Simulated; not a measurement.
Reactions of CH5Cl2NSi (`C[Si](N)(Cl)Cl`).

Program: an electronic-structure code. Geometries: PBE0-D4/def2-TZVP. ΔE: electronic, gas phase. CBS: MP2 limit from def2 TZ/QZ plus the TZ coupled-cluster correction, frozen cores. This one scheme is used for every species. DFT in def2-TZVPP. B3LYP here is the variant with VWN-RPA as its local correlation; programs differ in this. For Mg outer-core shells are correlated without core-valence functions, which leaves a few kJ/mol of doubt a bond. One conformer a species, not always the lowest.

```
                                                             reaction  LDA (SPW92) (kJ/mol)  r2SCAN-D4 (kJ/mol)  B3LYP-D4 (kJ/mol)
                     `C[Si](N)(Cl)Cl` + HCl → `N[Si](Cl)(Cl)Cl` + CH₄                   -84                 -92                -91
                `C[Si](N)(Cl)Cl` + SiH₄ → `C[Si]([SiH3])(Cl)Cl` + NH₃                    61                  66                 67
`C[Si](N)(Cl)Cl` + `[CH3][Mg][OH]` → `C[O][Mg][CH3]` + `N[SiH](Cl)Cl`                   111                 114                108
        `C[Si](N)(Cl)Cl` + `[OH][MgH]` → `C[O][MgH]` + `N[SiH](Cl)Cl`                   111                 114                108
```

(1) Give the CCSD(T)/CBS values in the same order. (Best estimate.)

Largest T1 diagnostic: 0.011, for SiH₄.

## Answers

(1) Computed: -88, 67, 115, 116 kJ/mol.

Wall times of runs on species here (2 to 11 atoms): PBE0-D4/def2-TZVPP single point (12 runs), 0.2 to 4.7 s each; PBE0-D4/def2-TZVP vibrational analysis (12 runs), 1.5 s to 3.2 min each. They ran on 2 to 4 threads of various AMD EPYC and Arm Neoverse processors (where recorded). Some hosts were shared, so the times are rough. The program was a development build.
